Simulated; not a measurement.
The iron ion Fe3+, configuration [Ar] 3d4.75 4s0.25 (fractional occupations, a model configuration).

Method: non-relativistic Kohn-Sham, SOGGA, spin-unpolarised, spherical densities, point nucleus; computed with a radial shooting solver on a logarithmic mesh with Libxc functionals.

Energy parts (Ry):
total: -2519.34033
kinetic: 2517.48583
electron-nucleus: -5931.92579
Hartree: 1000.41495
exchange-correlation: -105.31532

Orbitals (lengths in bohr, moments of r in powers of bohr; <r^-3> diverges for s and p1/2; r(max) is where P^2 peaks):
[
 {"orbital": "1s", "occ.": "2", "eigenvalue (Ry)": "-511.9911", "<r^-3>": "-", "<1/r>": "25.50", "r(max)": "0.03898"},
 {"orbital": "2s", "occ.": "2", "eigenvalue (Ry)": "-62.17061", "<r^-3>": "-", "<1/r>": "5.460", "r(max)": "0.2254"},
 {"orbital": "2p", "occ.": "6", "eigenvalue (Ry)": "-54.07463", "<r^-3>": "462.8", "<1/r>": "5.414", "r(max)": "0.1810"},
 {"orbital": "3s", "occ.": "2", "eigenvalue (Ry)": "-9.60527", "<r^-3>": "-", "<1/r>": "1.739", "r(max)": "0.7060"},
 {"orbital": "3p", "occ.": "6", "eigenvalue (Ry)": "-7.21927", "<r^-3>": "59.32", "<1/r>": "1.622", "r(max)": "0.7122"},
 {"orbital": "3d", "occ.": "4.75", "eigenvalue (Ry)": "-3.31811", "<r^-3>": "5.858", "<1/r>": "1.331", "r(max)": "0.6887"},
 {"orbital": "4s", "occ.": "0.25", "eigenvalue (Ry)": "-2.30480", "<r^-3>": "-", "<1/r>": "0.5826", "r(max)": "2.025"}
]

The highest occupied level is 4s at -31.358 eV. The density falls to 0.001 e/bohr^3 at r = 2.97 bohr. Virial ratio -V/T = 2.00074. The electron density at the nucleus is 1.189e+04 e/bohr^3. Summed over all electrons, <r^2> = 14.21 bohr^2, which gives a Langevin (diamagnetic) susceptibility term of -11.3 x 10^-6 cm^3/mol.

Cost: the run behind this took 0.07 s of wall time on one thread (processor not recorded).
